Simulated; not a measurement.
Bh V, configuration [Rn] 5f14 6d2 7s1 (not the ground configuration). Calculated with a radial shooting solver on a logarithmic mesh with Libxc functionals: scalar-relativistic Kohn-Sham, PBE, spin-unpolarised, spherical densities, finite nucleus; Fermi nuclear charge, rms radius 5.97 fm (estimated from 0.836 A^(1/3) + 0.57 fm). Some entries of the table are withheld. Estimate them.

| orbital | occ. | eigenvalue (hartree) | <r> (bohr) | r(max) (bohr) |
|---|---|---|---|---|
| 1s | 2 | -6244.035 | 0.01069 | 0.005940 |
| 2s | 2 | -1244.392 | 0.04483 | 0.03748 |
| 2p | 6 | -964.8762 | 0.04412 | 0.03389 |
| 3s | 2 | -330.1779 | (1) | 0.1077 |
| 3p | 6 | -255.0360 | 0.1247 | 0.1147 |
| 3d | 10 | -204.8064 | 0.1146 | 0.09467 |
| 4s | 2 | -92.79411 | 0.2489 | 0.2386 |
| 4p | 6 | -68.42399 | 0.2757 | 0.2632 |
| 4d | 10 | -49.28423 | (2) | (3) |
| 4f | 14 | -30.83472 | 0.2720 | (4) |
| 5s | 2 | -23.97432 | 0.4966 | 0.4790 |
| 5p | 6 | -15.98844 | 0.5696 | 0.5430 |
| 5d | 10 | -9.19318 | 0.6489 | 0.6002 |
| 6s | 2 | -5.20789 | 1.047 | 0.9740 |
| 6p | 6 | -3.19888 | 1.302 | 1.181 |
| 5f | 14 | -2.96203 | 0.8248 | 0.6855 |
| 6d | 2 | -1.61048 | 1.795 | (5) |
| 7s | 1 | -1.54780 | 2.345 | 2.172 |

Answer. 
(1) 3s <r> (bohr): 0.1165
(2) 4d <r> (bohr): 0.2846
(3) 4d r(max) (bohr): 0.2657
(4) 4f r(max) (bohr): 0.2251
(5) 6d r(max) (bohr): 1.551

The calculation behind this took 0.28 s on one thread (processor not recorded).
